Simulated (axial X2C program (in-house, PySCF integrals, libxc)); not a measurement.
## Bk: configurations by level of theory

Calculated with an in-house all-electron X2C program for linear molecules (integrals from PySCF), basis dyall-v3z (cores contracted in-house), spin-free (one-electron X2C) and two-component (2c, atomic mean-field Coulomb and Gaunt terms). Energies in eV from the lowest row of each column (rows without correlated energies are left out; n/a marks j-coupled starts, which PBE0 does not hold); electrons by l are Mulliken totals of the Hartree–Fock solution, and PBE0 can relax to another configuration under the same block occupation. Coupled cluster uses truncated natural virtuals with an MP2 remainder. Frozen shells in the correlated columns: 5 s, 4 p, 3 d, 1 f.

The low spin-free determinants:

```csv
electrons by l,"M_S, M_L",HF,MP2,PBE0
s14 p30 d30 f23,"5/2, 5",0.00,0.00,0.26
s14 p30 d30 f23,"5/2, 4",0.05,0.03,0.05
s14 p30 d30 f23,"5/2, 2",0.15,0.12,0.00
s14 p30 d30 f23,"5/2, 3",0.23,0.16,0.01
s14 p30 d30 f23,"5/2, 0",0.25,0.19,0.07
s14 p30 d30 f23,"5/2, 3",0.43,0.29,0.24
s14 p30 d30 f23,"5/2, 2",0.43,0.29,0.14
s14 p30 d30 f23,"5/2, 1",0.95,0.66,0.50
```

And the two-component ones:

```json
{"electrons by l": "s14 p30 d30 f23", "2M_J": "15", "HF": "0.00", "MP2": "0.00", "PBE0": "0.03"}
{"electrons by l": "s14 p30 d30 f23", "2M_J": "13", "HF": "0.19", "MP2": "0.16", "PBE0": "0.00"}
{"electrons by l": "s14 p30 d30 f23", "2M_J": "11", "HF": "0.56", "MP2": "0.46", "PBE0": "0.14"}
{"electrons by l": "s14 p30 d30 f23", "2M_J": "9", "HF": "0.61", "MP2": "0.54", "PBE0": "0.30"}
{"electrons by l": "s14 p30 d30 f23", "2M_J": "11", "HF": "0.83", "MP2": "0.67", "PBE0": "0.39"}
{"electrons by l": "s14 p30 d30 f23", "2M_J": "9", "HF": "0.91", "MP2": "0.74", "PBE0": "0.42"}
{"electrons by l": "s14 p30 d30 f23", "2M_J": "5", "HF": "0.99", "MP2": "0.88", "PBE0": "0.66"}
{"electrons by l": "s14 p30 d30 f23", "2M_J": "1", "HF": "1.26", "MP2": "1.16", "PBE0": "0.92"}
```

Tabulated ground level (NIST Atomic Spectra Database): J = 15/2; in such heavy atoms levels mix terms and configurations.

Single determinants need not be terms or J levels, so several rows can belong to one term; PBE0 has no current term and treats spin collinearly, and Hartree–Fock breaks spherical symmetry, which spreads rows that should be degenerate. The search is wide but not exhaustive and can miss a configuration; gaps between s and d configurations can be off by some tenths of an eV with this basis and core.

The run took 2.9 min on 1 thread of Arm Neoverse V2 (shared host).
